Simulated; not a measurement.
Reaction (ligand exchange at the Sn–I bond): `[F][Sn]([F])([F])[I]` + `N=C=O` → `O=C=[N][Sn]([F])([F])[F]` + HI

Computed with an electronic-structure code on PBE0-D4/def2-TZVP structures; ΔE is electronic, products minus reactants. CBS: MP2 limit from def2 TZ/QZ plus the TZ coupled-cluster correction, frozen cores. This one scheme is used for every species. Functionals use def2-TZVPP. def2 core potentials past Kr. For I, Sn outer-core shells are correlated without core-valence functions, which leaves a few kJ/mol of doubt a bond. One conformer a species, not always the lowest.

Q: Is it downhill or uphill in electronic energy at CCSD(T)/CBS, and by how much? (Estimate.)

A: the program gave: Uphill: ΔE = +18.2 kcal/mol.

Q: What do these levels give: BLYP-D4, r2SCANh-D4, HF/def2-SVP, CCSD/def2-SVP, CCSD/def2-TZVPP, CCSD(T)/def2-TZVPP? (Best estimate.)

A: the program gave: BLYP-D4 19.8, r2SCANh-D4 19.3, HF/def2-SVP 16.4, CCSD/def2-SVP 15.6, CCSD/def2-TZVPP 14.4, CCSD(T)/def2-TZVPP 14.6 kcal/mol.

Largest T1 diagnostic among the species: 0.018.

Leaving LDA and LC-ωPBE aside and taking each functional with its dispersion term where it has one, the values, not all of them listed here, spread over 3.5 kcal/mol, from ωB97X-V to PBE-D4. At CCSD(T), def2-SVP lies −2.4 kcal/mol from the extrapolated value and def2-TZVPP −3.6 kcal/mol.

Wall-clock times of runs on species here (2 to 7 atoms): BLYP-D4/def2-TZVPP single point (4 runs), 0.3 to 1.9 s each; CCSD(T)/def2-TZVPP single point (4 runs), 0.8 s to 5.9 min each. They ran on 2 to 4 threads of Arm Neoverse V1 or Arm Neoverse V2 (where recorded). Some hosts were shared, and the program was a development build.
